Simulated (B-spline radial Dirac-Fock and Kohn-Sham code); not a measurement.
# Ac: input and output of one calculation

ΔSCF core binding energies without Breit or QED terms, calculated with a B-spline atomic structure program.

Input (task.json):

```json
{"items": [{"Z": 89, "q": 0, "cfg": [[1, 0, 2], [2, 0, 2], [2, 1, 6], [3, 0, 2], [3, 1, 6], [3, 2, 10], [4, 0, 2], [4, 1, 6], [4, 2, 10], [4, 3, 14], [5, 0, 2], [5, 1, 6], [5, 2, 10], [6, 0, 2], [6, 1, 6], [6, 2, 1], [7, 0, 2]], "A": 227, "rrms": 5.6697, "do": "settings", "holes": ["K", "L3", "M5"],
  "settings": [{"rel": "dirac", "method": "hf", "nuc": "fermi", "radius_factor": 1.0, "rmax": 45.0, "h": 0.3, "order": 8, "points": 10, "c_factor": 1.0, "maxit": 60, "damp": 0.2, "ndamp": 3, "tol": 1e-08}]}]}
```

Command: `python xray2_run.py task.json out`

Ground-state iterations:

```
iter   energy (Ha)        error
   1   -25760.45220057  3.10e+00
   2   -25762.09071000  1.44e-01
   3   -25762.24610772  3.26e-02
   4   -25762.25092922  8.45e-03
   5   -25762.25136746  6.02e-03
   6   -25762.25166323  4.61e-04
   7   -25762.25167241  1.76e-04
   8   -25762.25167385  2.18e-05
   9   -25762.25167389  8.47e-06
  10   -25762.25167390  1.54e-06
  11   -25762.25167390  1.59e-07
```

The ground state converged in 11 iterations, with total energy -25762.25167 Ha, virial ratio 1.83176 and highest orbital energy -4.69 eV. ΔSCF binding energies: K (1s) 107414.1 eV, L3 (2p3/2) 15929.2 eV, M5 (3d5/2) 3233.0 eV.
